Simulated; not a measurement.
B2C2, relaxed as a singlet with RKS PBE0-D4/def2-TZVP, starting from the GFN2-xTB geometry. Force threshold 0.02 eV/Å.

The structure comes from a short search, and lower isomers may exist.

Start:

Cartesian coordinates in Å:
```
B -1.327 -0.630 0.820
B 1.142 0.334 0.095
C 0.359 0.646 -1.020
C -0.174 -0.349 0.105
```

Estimate the energy that the relaxation releases and the steps that it takes.

202.9 kJ/mol, in 15 steps; 10 s on 4 threads of Arm Neoverse V1 on a shared host. No frequencies were taken in this run, so the end may be a saddle point.

Does the start keep its bonding?

Bonds formed: B1–C3 (atoms count from 1). The end is the same structure that another start reached, the lowest one found.

Predict the relaxed structure.


```xyz
4

B    -1.178   -0.352    0.153
B     1.178    0.352   -0.153
C    -0.210    0.390   -0.723
C     0.210   -0.389    0.723
```
Bond lengths: 4 × B–C 1.50 Å; 1 × C–C 1.70 Å.
